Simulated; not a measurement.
Trend from Hf to Rn: ionisation energy by Delta-SCF between NIST ground configurations, and size. All-electron calculation, scalar-relativistic Kohn-Sham, SCAN, spin-polarised, spherical densities, finite nucleus; open shells are filled with parallel spins first (spin-orbit coupling, left out, can overturn this in heavy ions); meta-GGA in the generalised Kohn-Sham scheme; Fermi nuclear charge, rms radius of each element as measured or else 0.836 A^(1/3) + 0.57 fm. Program: a radial shooting solver on a logarithmic mesh with Libxc functionals.

species       configuration  configuration of the ion  IE (eV)  NIST (eV)  kind  -e(HOMO) (eV)  outermost  <r> outermost (bohr)  r at 0.001 e/bohr^3 (bohr)
Hf        [Xe] 4f14 5d2 6s2         [Xe] 4f14 5d1 6s2    6.976      6.825  exp.     3.160 (5d)         6s                  3.56                        4.96
Re        [Xe] 4f14 5d5 6s2         [Xe] 4f14 5d5 6s1    7.511      7.834  exp.     5.133 (6s)         6s                  3.29                        4.70
Os        [Xe] 4f14 5d6 6s2         [Xe] 4f14 5d6 6s1    8.437      8.438  exp.     4.669 (5d)         6s                  3.07                        4.60
Ir        [Xe] 4f14 5d7 6s2         [Xe] 4f14 5d7 6s1    9.218      8.967  exp.     6.124 (5d)         6s                  2.89                        4.50
Pt        [Xe] 4f14 5d9 6s1             [Xe] 4f14 5d9    9.787      8.959  exp.     5.717 (5d)         6s                  2.87                        4.33
Au       [Xe] 4f14 5d10 6s1            [Xe] 4f14 5d10    9.847      9.226  exp.     6.567 (6s)         6s                  2.82                        4.25
Hg                     [Hg]        [Xe] 4f14 5d10 6s1   10.637     10.438  exp.     7.339 (6s)         6s                  2.65                        4.28
Tl                 [Hg] 6p1                      [Hg]    5.397      6.108  exp.     2.767 (6p)         6p                  3.68                        4.57
Pb                 [Hg] 6p2                  [Hg] 6p1    7.137      7.417  exp.     4.177 (6p)         6p                  3.27                        4.72
Bi                 [Hg] 6p3                  [Hg] 6p2    8.912      7.286  exp.     5.562 (6p)         6p                  2.98                        4.72
Po                 [Hg] 6p4                  [Hg] 6p3    8.176      8.418  exp.     5.005 (6p)         6p                  2.83                        4.70
At                 [Hg] 6p5                  [Hg] 6p4    9.967      9.318  exp.     6.455 (6p)         6p                  2.64                        4.64
Rn                     [Rn]                  [Hg] 6p5   11.863     10.749  exp.     8.054 (6p)         6p                  2.46                        4.55

Reference values: NIST Atomic Spectra Database (exp. = measured, semi-emp. = semi-empirical, theory = theoretical value adopted there). Open shells are spherical and high-spin; term and fine-structure splittings are not resolved. Spin-orbit splitting is averaged out at the scalar-relativistic level.

Time and hardware: 26 timed runs behind this took 0.25 to 0.7 s of wall time each (median 0.3 s), on one thread (processor not recorded).
